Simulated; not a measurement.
Species: Np+. Configuration: [Rn] 5f4 6d1 7s1. All-electron calculation, Dirac Kohn-Sham, XLYP, spin-unpolarised, spherical densities, finite nucleus; open shells fill j = l - 1/2 first; Fermi nuclear charge, rms radius 5.7436 fm. Program: a radial shooting solver on a logarithmic mesh with Libxc functionals.

Spin-orbit splittings of the eigenvalues, e(l+1/2) - e(l-1/2), with zeta = 2 splitting/(2l+1) and mean radii in bohr:

shell,occ.,splitting (eV),zeta (eV),<r> j=l-1/2,<r> j=l+1/2
2p,6,4040,2693,0.04494,0.05530
3p,6,933.4,622.3,0.1359,0.1545
3d,10,188.3,75.33,0.1332,0.1387
4p,6,244.7,163.1,0.3126,0.3493
4d,10,44.87,17.95,0.3456,0.3566
4f,14,11.80,3.372,0.3448,0.3502
5p,6,58.72,39.15,0.6790,0.7582
5d,10,8.733,3.493,0.8469,0.8750
5f,4,0.9571,0.2734,1.393,1.440
6p,6,9.557,6.371,1.612,1.855
6d,1,0.5946,0.2379,2.878,3.031

Cost: the calculation behind this took 0.2 s (wall time) on one thread (processor not recorded).
